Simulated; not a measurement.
Reaction (formal exchange of groups at the Al–Si bond): `[CH3][AlH][SiH2][SbH2]` + `C#C` → `C#[C][AlH][CH3]` + `[SiH3][SbH2]`

Program: an electronic-structure code. Geometries: PBE0-D4/def2-TZVP. ΔE: electronic, gas phase. CCSD(T)/CBS adds triple-zeta CCSD(T) − MP2 to the extrapolated MP2 energy (def2 sets, frozen cores). This one scheme is used for every species. DFT in def2-TZVPP. Elements past krypton have def2 core potentials. For Sb outer-core shells are correlated without core-valence functions, which leaves a few kJ/mol of doubt a bond. Each species was taken in one conformer, which may not be the lowest.

`[CH3][AlH][SiH2][SbH2]`:

Z-matrix (Å, degrees):
```
C
Al 1 1.955
H 1 1.093 2 111.7
H 1 1.092 2 111.9 3 121.6
H 1 1.095 2 109.9 3 -119.1
Si 2 2.413 1 119.9 3 -143.2
Sb 2 3.159 1 109.1 3 -84.2
H 2 1.590 1 124.9 3 41.3
H 6 1.487 2 124.4 1 -6.5
H 6 1.487 2 123.9 1 -166.8
H 7 1.709 2 85.0 1 -18.7
H 7 1.763 2 39.7 1 75.7
```

`C#C`:

```xyz
4

C     0.177   -0.512   -0.255
C    -0.177    0.512    0.255
H     0.492   -1.422   -0.709
H    -0.492    1.422    0.709
```

`C#[C][AlH][CH3]`:

Cartesian coordinates in Å:
```
C -0.071 -1.303 2.419
C -0.308 -0.901 1.301
Al -0.677 -0.265 -0.465
C 0.527 1.039 -1.257
H 0.135 -1.659 3.403
H -1.959 -0.837 -1.196
H 0.537 1.960 -0.664
H 1.556 0.665 -1.259
H 0.258 1.302 -2.282
```

`[SiH3][SbH2]`:

Cartesian coordinates in Å:
```
Si 0.418 -0.775 0.362
Sb -0.065 1.707 -0.121
H 0.317 -1.003 1.828
H 1.807 -1.081 -0.070
H -0.520 -1.690 -0.337
H -1.738 1.460 0.127
H -0.220 1.382 -1.791
```

CCSD(T)/CBS gives -0.38 eV.

Task: Another level gave -0.46 eV. Which?
A. ωB97X-V/def2-TZVPP
B. r2SCANh-D4/def2-TZVPP
C. HF/def2-TZVPP
D. BHLYP/def2-TZVPP

Result: A. ωB97X-V -0.46, BHLYP -0.63, r2SCANh-D4 -0.36, HF/def2-TZVPP -0.85 eV.

Largest T1 diagnostic among the species: 0.014.

At CCSD(T), def2-SVP lies −0.09 eV from the extrapolated value and def2-TZVPP −0.04 eV. From PBE to PBE0 (25 % exact exchange), in def2-TZVPP and without D4, ΔE moves by −0.06 eV. In def2-TZVPP, CCSD(T) changes the Hartree–Fock value by +0.43 eV (the triples alone add +0.07 eV) and MP2 changes it by +0.39 eV.

CCSD(T)/CBS has its own doubt, a few kJ/mol and more with outer-core shells, so smaller differences from it don't rank the levels.

Wall times of runs on species here (4 to 12 atoms): CCSD(T)/def2-SVP single point (4 runs), 0.25 to 8 s each on 2 to 4 threads; PBE0-D4/def2-TZVPP single point (4 runs), 0.4 to 4.4 s each on 2 to 4 threads; r2SCANh-D4/def2-TZVPP single point (4 runs), 0.6 to 8 s each on 2 to 4 threads; PBE0-D4/def2-TZVP relaxation (4 runs), 2.4 to 34 s each on 2 to 4 threads; CCSD(T)/def2-TZVPP single point (4 runs), 1.1 s to 4.8 min each on 2 to 4 threads, plus one NVIDIA H100 GPU for one of the runs; PBE0-D4/def2-TZVP vibrational analysis (4 runs), 6 s to 3.7 min each on 2 to 4 threads. They ran on AMD EPYC 7R13 or Arm Neoverse V1 (where recorded). Some hosts and some GPUs were shared, and the program was a development build.
